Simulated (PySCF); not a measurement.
Geometries of 5 isomers of C2H10BN, from PBE0-D3(BJ)/def2-SVP geometry optimisation, gas phase in PySCF. One conformer each, no zero-point energy, no frequencies.

Problem. Which is lowest in electronic energy at this level?
A.
```xyz
14
angstrom
B      0.008    1.327   -0.700
N      0.039   -0.003    0.242
C      1.225   -0.827   -0.015
C     -1.202   -0.778    0.134
H      1.057    1.919   -0.472
H     -0.070    0.913   -1.853
H     -0.982    1.960   -0.350
H      0.104    0.356    1.196
H      2.122   -0.211    0.124
H      1.194   -1.159   -1.061
H      1.257   -1.703    0.652
H     -1.187   -1.655    0.801
H     -2.050   -0.128    0.381
H     -1.313   -1.108   -0.907
```
B.
```xyz
14
angstrom
C     -1.634    0.200   -0.129
C     -0.695   -0.657    0.718
B      0.727    0.019    1.072
N      1.517    0.289   -0.344
H     -1.808    1.181    0.343
H     -2.620   -0.266   -0.293
H     -1.229    0.402   -1.139
H     -0.560   -1.645    0.232
H     -1.189   -0.888    1.678
H      1.487   -0.706    1.709
H      0.629    1.139    1.573
H      1.689   -0.586   -0.842
H      0.967    0.891   -0.958
H      2.416    0.742   -0.181
```
C.
```xyz
14
angstrom
C     -0.588    1.369    0.320
B     -0.007    0.105   -0.501
C      1.301   -0.587    0.146
N     -1.196   -1.048   -0.453
H      0.142    2.195    0.304
H     -0.774    1.146    1.389
H     -1.525    1.783   -0.096
H      0.109    0.326   -1.710
H      1.641   -1.493   -0.389
H      1.166   -0.864    1.210
H      2.149    0.117    0.120
H     -1.390   -1.321    0.513
H     -2.064   -0.698   -0.861
H     -0.917   -1.884   -0.966
```
D.
```xyz
14
angstrom
C     -1.938    0.061    0.133
B     -0.499    0.297   -0.556
N      0.638   -0.245    0.491
C      2.021   -0.110    0.030
H     -2.163   -1.002    0.341
H     -2.073    0.616    1.080
H     -2.734    0.413   -0.542
H     -0.310   -0.369   -1.575
H     -0.209    1.480   -0.729
H      0.506    0.256    1.372
H      0.424   -1.223    0.695
H      2.219    0.949   -0.174
H      2.129   -0.661   -0.913
H      2.742   -0.490    0.769
```
E.
```xyz
14
angstrom
B      1.988   -0.459   -0.056
N      0.491    0.075   -0.396
C     -0.581   -0.489    0.440
C     -1.958    0.034    0.089
H      2.729    0.118   -0.844
H      1.957   -1.672   -0.230
H      2.196   -0.147    1.111
H      0.492    1.093   -0.316
H      0.301   -0.123   -1.381
H     -0.520   -1.581    0.332
H     -0.313   -0.266    1.483
H     -2.025    1.127    0.217
H     -2.717   -0.420    0.742
H     -2.233   -0.205   -0.951
```

Solution. C. That is `C[BH-](C)[NH3+]`, 8.8 kcal/mol below the next.

| SMILES | atoms numbered as above | E (Eh) | relative (kcal/mol) | relative (kJ/mol) | dipole (D) |
| --- | --- | --- | --- | --- | --- |
| C[BH-](C)[NH3+] | [CH3:1][BH-:2]([CH3:3])[NH3+:4] | -161.54534 | 0.0 | 0.0 | 5.04 |
| CC[BH2-][NH3+] | [CH3:1][CH2:2][BH2-:3][NH3+:4] | -161.53139 | 8.8 | 36.6 | 5.13 |
| C[BH2-][NH2+]C | [CH3:1][BH2-:2][NH2+:3][CH3:4] | -161.52624 | 12.0 | 50.2 | 5.23 |
| [BH3-][NH2+]CC | [BH3-:1][NH2+:2][CH2:3][CH3:4] | -161.51947 | 16.2 | 67.9 | 5.86 |
| [BH3-][NH+](C)C | [BH3-:1][NH+:2]([CH3:3])[CH3:4] | -161.50960 | 22.4 | 93.8 | 5.39 |

Timing: 5 timed runs behind this (PBE0-D3(BJ)/def2-SVP geometry optimisation; inputs of 14 atoms) took 8.4 to 14 s of wall time each (median 13 s), on one thread (processor not recorded).
